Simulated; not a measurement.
Reactions of `[CH3][Ge][O][SiH3]`.

Isolated molecules relaxed with PBE0-D4/def2-TZVP; ΔE leaves out vibrations. CCSD(T)/CBS is the MP2 limit (def2-TZVPP, def2-QZVPP) plus CCSD(T) − MP2 in def2-TZVPP, frozen cores. This one scheme is used for every species, atoms too. Open shells (•) are unrestricted, without spin–orbit coupling. Spin–orbit coupling would lower the free atoms: a little for C, O, Si; clearly for Ge. Bonds to Ge are less sure, by a few kJ/mol each and by 10 to 20 or more in all where they break to atoms, as the def2 sets lack core-valence functions. Scalar relativity is left out up to krypton. One conformer a species, not always the lowest.

Q: Order these by ΔE at CCSD(T)/CBS, lowest first. (Estimate.)
A. `[CH3][Ge][O][SiH3]` + `C[SiH](Cl)[NH][AlH2]` → `[SiH3][O][Ge][Cl]` + `C[SiH](C)[NH][AlH2]`
B. `[CH3][Ge][O][SiH3]` → `[CH3][Ge][OH]` + `[SiH2]`
C. `[CH3][Ge][O][SiH3]` → C• + Ge• + 6 H• + O• + Si•
D. `[CH3][Ge][O][SiH3]` → `[SiH3][GeH]1[CH2][O]1`
E. `[CH3][Ge][O][SiH3]` + `O[SiH3]` → `[SiH3][O][Ge][O][SiH3]` + CH₄
F. `[CH3][Ge][O][SiH3]` → `[CH2]` (triplet) + `[SiH3][O][GeH]`
G. `[CH3][Ge][O][SiH3]` + `N[Si]1(F)CCO1` → `[NH2][Ge][O][SiH3]` + `C[Si]1(F)CCO1`
H. `[CH3][Ge][O][SiH3]` + `OC1=CC1` → `[SiH3]OC1=CC1` + `[CH3][Ge][OH]`

A: E (-32.3 kcal/mol), A (-8.7 kcal/mol), G (-5.0 kcal/mol), H (+3.7 kcal/mol), D (+59.3 kcal/mol), B (+79.9 kcal/mol), F (+115.9 kcal/mol), C (+823.1 kcal/mol).

Largest T1 diagnostic: 0.015, for `[SiH3][GeH]1[CH2][O]1`.

Wall-clock times of runs on species here (3 to 15 atoms): PBE0-D4/def2-TZVPP single point (17 runs), 0.25 to 7 s each on 2 to 4 threads, plus one NVIDIA H100 GPU for 2 of the runs; PBE0-D4/def2-TZVP vibrational analysis (11 runs), 0.9 s to 7.9 min each on 2 to 4 threads, plus one NVIDIA H100 GPU for one of the runs. They ran on various AMD EPYC and Arm Neoverse processors (where recorded). Some hosts and some GPUs were shared with other jobs. The program was a development build.
